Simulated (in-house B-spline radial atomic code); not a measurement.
Successive ionisation energies of polonium; each step leads to the configuration of the next row (after the last: [Ne] 3s2). Dirac energy differences include first-order Breit, QED and recoil terms. NIST's values go from ground level to ground level; the uncertainty of those that are theory runs from under 0.1 % in few-electron ions to several per cent in heavy many-electron ones. Computed with an all-electron radial atomic-structure program (B-spline basis): Dirac-Hartree-Fock, jj configuration that fills j = l - 1/2 first, finite nuclei.

A number in brackets counts the electrons of a j subshell.

```tsv
ion	configuration	ionisation energy (eV)	tabulated value (eV)	computed minus tabulated (eV)	highest orbital	largest mean radius (bohr)
Po52+	[Ar] 3d10 4s2 4p1/2(2)	3193.5	3194	0	4p1/2	0.32944
Po53+	[Ar] 3d10 4s2 4p1/2(1)	3268.0	3268	0	4p1/2	0.3282
Po54+	[Ar] 3d10 4s2	3449.8	3450	0	4s1/2	0.32697
Po55+	[Ar] 3d10 4s1	3523.9	3524.2	0	4s1/2	0.32549
Po56+	[Ar] 3d10	5785.6	5785	1	3d5/2	0.17006
Po57+	[Ar] 3d3/2(4) 3d5/2(5)	?	?	?	?	?
Po58+	[Ar] 3d3/2(4) 3d5/2(4)	6089.2	6084	5	3d5/2	0.16841
Po59+	[Ar] 3d3/2(4) 3d5/2(3)	6243.4	6248	-5	3d5/2	0.16759
Po60+	[Ar] 3d3/2(4) 3d5/2(2)	6399.0	6405	-6	3d5/2	0.16677
Po61+	[Ar] 3d3/2(4) 3d5/2(1)	?	?	?	?	?
Po62+	[Ar] 3d3/2(4)	6855.6	6856	0	3d3/2	0.16517
Po63+	[Ar] 3d3/2(3)	7019.7	7015	5	3d3/2	0.16429
Po64+	[Ar] 3d3/2(2)	7185.5	7191	-5	3d3/2	0.16342
Po65+	[Ar] 3d3/2(1)	?	?	?	?	?
Po66+	[Ne] 3s2 3p6	7805.2	7810	-5	3p3/2	0.16171
Po67+	[Ne] 3s2 3p1/2(2) 3p3/2(3)	7950.2	7950	0	3p3/2	0.16096
Po68+	[Ne] 3s2 3p1/2(2) 3p3/2(2)	8096.1	8100	-4	3p3/2	0.16027
Po69+	[Ne] 3s2 3p1/2(2) 3p3/2(1)	8243.0	8240	3	3p3/2	0.15959
Po70+	[Ne] 3s2 3p1/2(2)	9051.3	9050	1	3p1/2	0.15597
Po71+	[Ne] 3s2 3p1/2(1)	9219.4	9220	-1	3p1/2	0.15544
```

Task: Fill in the row of Po57+.

Result: ionisation energy (eV): 5936.6; tabulated value (eV): 5930; computed minus tabulated (eV): 7; highest orbital: 3d5/2; largest mean radius (bohr): 0.16923.

Task: Fill in the row of Po61+.

Result: ionisation energy (eV): 6556.3; tabulated value (eV): 6557; computed minus tabulated (eV): -1; highest orbital: 3d5/2; largest mean radius (bohr): 0.16597.

Task: Fill in the row of Po65+.

Result: ionisation energy (eV): 7352.9; tabulated value (eV): 7350; computed minus tabulated (eV): 3; highest orbital: 3d3/2; largest mean radius (bohr): 0.16256.

Task: Where is the largest jump?

Result: From Po55+ to Po56+, by a factor of 1.64 (3523.9 to 5785.6 eV); the highest orbital goes from 4s1/2 to 3d5/2.

Timing: 21 timed runs behind this took 0.16 to 0.57 s of wall time each (median 0.34 s), on one thread (processor not recorded).
